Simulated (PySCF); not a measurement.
C₂H₇N₂, SMILES [NH]CCN (connectivity only; charge and spin as stated), charge -1, multiplicity 1.

Geometry: PBE0-D3(BJ)/def2-SVPD. The multiplicity is an assumed one; no other spin state was optimised. The isomer is the one that the SMILES or the coordinates give; other isomers of the formula were not compared. One conformer was computed; it need not be the lowest.

Level of theory: PBE0-D3(BJ)/def2-SVPD in PySCF.

Harmonic, unscaled wavenumbers; measured fundamentals usually lie a few per cent lower.

```
mode  ν (cm⁻¹)  IR (km/mol)  moving atoms (share of kinetic energy)
----  --------  -----------  --------------------------------------
1          149          9.2                  H 39 %, N 31 %, C 29 %
2          191         26.6                                  H 88 %
3          290          1.7                  H 40 %, C 31 %, N 29 %
4          352        113.6                          H 78 %, N 16 %
5          488         12.2                  N 64 %, C 19 %, H 16 %
6          773         19.3                                  H 92 %
7          841        102.7                  H 77 %, N 13 %, C 10 %
8          923         30.5                          C 56 %, H 39 %
9         1026         11.9                   H 70 %, C 22 %, N 9 %
10        1064         14.7                  C 39 %, H 34 %, N 27 %
11        1134        131.0                  H 48 %, C 28 %, N 24 %
12        1161         90.5                  H 44 %, C 31 %, N 25 %
13        1192          2.0                   H 67 %, C 24 %, N 9 %
14        1270          8.4                          H 86 %, C 12 %
15        1310         71.3                          H 73 %, C 21 %
16        1323         16.9                          H 80 %, C 12 %
17        1342         18.1                          H 73 %, C 25 %
18        1415         13.5                           H 90 %, C 9 %
19        1477          5.3                                  H 92 %
20        1601         47.5                                  H 92 %
21        2479        729.5                                  H 94 %
22        2898        110.0                                  H 93 %
23        2962        120.5                                  H 94 %
24        3063         62.2                           H 91 %, C 9 %
25        3421        100.6                                  H 94 %
26        3489         44.1                                  H 95 %
27        3592          1.1                                  H 92 %
```
